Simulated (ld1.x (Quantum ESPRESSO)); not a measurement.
## Pseudopotential generation for astatine (At): ultrasoft, LDA (PZ), fully relativistic.

- Element: astatine (At)
- Generator: ld1.x (Quantum ESPRESSO) 7.5
- Type: ultrasoft
- Functional: LDA (PZ)
- Relativity: fully relativistic
- Frozen core: [Xe] 4f14
- Valence charge: 17
- Reference configuration: 5d10 6s1.5 6p5.5
- Partial waves: 6s (bound): rcut 1.35, rcutus 1.85 bohr; 6s channel at 1.75 Ry: rcut 1.35, rcutus 1.85 bohr; 6p (bound): rcut 1.40, rcutus 1.80 bohr; 6p channel at 1.45 Ry: rcut 1.40, rcutus 1.80 bohr; 5d (bound): rcut 1.15, rcutus 1.45 bohr; 5d channel at -2 Ry: rcut 1.15, rcutus 1.45 bohr
- Local potential: all-electron potential smoothed inside 1.75 bohr (lloc = -1)
- Core correction: none
- Augmentation charge: built from norm-conserving waves at rcut, not smoothed further

Open shells are filled in proportion to 2j + 1 (rel_dist='average').

All-electron outer shells of the reference configuration (LDA (PZ), scalar-relativistic, ld1.x):

```tsv
shell	level (eV)	outermost node (bohr)	outermost maximum (bohr)
5s	-187.57	0.43	0.74
5p	-117.74	0.46	0.81
5d	-40.51	0.49	0.97
6s	-20.15	0.93	1.70
6p	-7.16	1.07	2.16
```

(1) Does the generator finish with these settings?

## Answers

(1) No. ld1.x (Quantum ESPRESSO) 7.5 stopped with "run_pseudo: Errors in PS-KS equation": the pseudo-atom solver did not find the valence states with the expected number of nodes, which is the usual sign of a ghost state. Before that it printed "Warning: n=2, l=1 expected 0 nodes, found 1".

The run behind this lasted 1.6 s of wall time on one thread (processor not recorded).
